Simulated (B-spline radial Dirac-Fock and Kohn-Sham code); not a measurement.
# Auger decay of the L3 hole in At⁷⁺

System: the At⁷⁺ ion, configuration [Xe] 4f14 5d10.

Input of the calculation (task.json; shells as n, l, electrons):

```json
{"items": [{
  "Z": 85,
  "q": 7,
  "cfg": [[1, 0, 2], [2, 0, 2], [2, 1, 6], [3, 0, 2], [3, 1, 6], [3, 2, 10], [4, 0, 2], [4, 1, 6], [4, 2, 10], [4, 3, 14], [5, 0, 2], [5, 1, 6], [5, 2, 10]],
  "A": 210,
  "rrms": 5.5391,
  "do": ["binding", "quiet", "decay"],
  "holes": ["K", "L1", "L2", "L3", "M1", "M2", "M3", "M4", "M5", "N1", "N2", "N3", "N4", "N5", "N6", "N7"]
}]}
```

Run with: `python xray_run.py task.json out`

The computed values come from a B-spline atomic structure program: one-electron (LDA, Dirac) transition rates at Dirac-Fock energies. Kinetic energies are configuration averages from the vacuum level; the two-hole energies are estimated from single-hole states.

```csv
transition,kinetic energy (eV),width (meV),share (%)
L3-M1M3,6303.6,125,3.0
L3-M2M3,6610.7,216,5.1
L3-M3M3,7198.1,254,6.1
L3-M3M4,7704.9,286,6.8
L3-M3M5,7831.9,381,9.1
L3-M4M5,8328.8,798,19.1
L3-M5M5,8453.1,506,12.1
L3-M4N5,10657.0,120,2.9
L3-M5N4,10749.9,147,3.5
L3-M5N5,10779.3,175,4.2
```

The listed channels hold 72 % of the non-radiative rate. Summed by principal shells, of 4.19 eV in all: LMM 65.9 %, LMN 26.5 %, LMO 4.2 %, LNN 2.5 %, LNO 0.8 %.
